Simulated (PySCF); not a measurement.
All values below come from r2SCAN-D4/def2-TZVP (PySCF 2.14.0). Gas-phase values, no solvent. Delta-SCF ions had no search for a lower state. Excitations are Tamm–Dancoff values on a coarser integration grid. The basis has no diffuse functions, so Rydberg states are missing or too high.

Reference species (SMILES): `[SiH3][Si]1=[Si]([SiH3])[SiH2]1` (neutral, multiplicity 1).

The vertical ionisation energy (Delta-SCF) is 7.62 eV. The brightest of the four lowest singlets (TDA) comes out as 3.49 eV, the LUMO is -2.80 eV and the T1 excitation (TDA) is 1.78 eV.

Changed species: `[SiH2]=[Si]1[SiH2][SiH2][SiH2]1`.

Question: What does the change do to the vertical ionisation energy (Delta-SCF), brightest of the four lowest singlets (TDA), LUMO and T1 excitation (TDA)?

Answer: the vertical ionisation energy (Delta-SCF) rises by 0.07 eV, to 7.69 eV; the brightest of the four lowest singlets (TDA) rises by 0.22 eV, to 3.71 eV; the LUMO falls by 0.35 eV, to -3.15 eV; the T1 excitation (TDA) falls by 0.32 eV, to 1.46 eV.
